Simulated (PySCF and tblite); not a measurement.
Values are calculated unless marked as measured or tabulated.
C₁₂H₁₀, numbered as in [CH2:1]=[CH:2][c:3]1[cH:4][cH:5][c:6]2[c:7]([cH:8]1)[CH:9]=[CH:10][C:11]2=[CH2:12].

Free energies: PBE0-D3(BJ)/6-31G* on GFN2-xTB structures plus GFN2-xTB thermal terms, symmetry and mirror images included. Conformers within 3 kcal/mol (GFN2-xTB free energy) were kept, 10 at most. Run with PySCF (density fitting) and tblite.

Rotational constants are equilibrium values for the commonest isotopes; dipoles come from the energy level named.

Torsions listed: C1–C2–C3–C4. The 5-ring runs over atoms 6–7–9–10–11.

```
conformer              shape  symmetry  weight %
        1  5-ring flat; 179°        Cs      55.0
        2    5-ring flat; 3°        Cs      45.0
```

Sets of constants, in random order:

```
set  A (MHz)  B (MHz)  C (MHz)  abs μa (D)  abs μb (D)  abs μc (D)
  P     2522      615      495        0.66        0.14        0.00
  Q     2654      597      487        0.65        0.18        0.00
```

Task: Match each set to its conformer.

Result: P is conformer 1, Q is conformer 2.

Timing: the calculation behind this (22 atoms in its input) needed 5 min of wall time on one thread of Intel Xeon at 2.5 GHz. The host was shared with other jobs, which can slow a run.
